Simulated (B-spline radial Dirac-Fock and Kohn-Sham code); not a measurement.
# Rn²⁺: non-radiative channels of the N6 vacancy

System: the Rn²⁺ ion in the configuration [Xe] 4f14 5d10 6s2 6p4.

Calculated with a radial atomic solver, using a relativistic independent-particle model: LDA orbitals of the hole state, radiative multipoles to third order, Auger rates from the Coulomb interaction with a continuum orbital, Dirac-Fock energies. Kinetic energies are configuration averages from the vacuum level; the two-hole energies are estimated from single-hole states.

```csv
transition,kinetic energy (eV),width (meV),share (%)
N6-O3O4,–,20.1,16.1
N6-O2P1,8.87,5.58,4.5
N6-O3O5,–,7.61,6.1
N6-O2P2,24.17,1.58,1.3
N6-O2P3,29.24,2.61,2.1
N6-O3P1,–,2.37,1.9
N6-O3P2,–,1.80,1.4
N6-O3P3,–,1.03,0.8
N6-O4O4,88.09,26.5,21.2
N6-O4O5,92.45,37.9,30.4
N6-O5O5,97.23,3.68,2.9
N6-O4P1,122.2,2.13,1.7
N6-O4P2,137.4,3.83,3.1
N6-O5P2,141.8,2.91,2.3
N6-O4P3,142.4,2.94,2.4
N6-O5P3,146.9,1.25,1.0
```

A dash stands for an energy that rests on an unreliable hole state.

Channels within a few eV of threshold rest on estimated energies and may be closed in reality. The listed channels hold 99 % of the non-radiative rate. Summed by principal shells, of 0.125 eV in all: NOO 76.8 %, NOP 22.9 %, NPP 0.3 %.
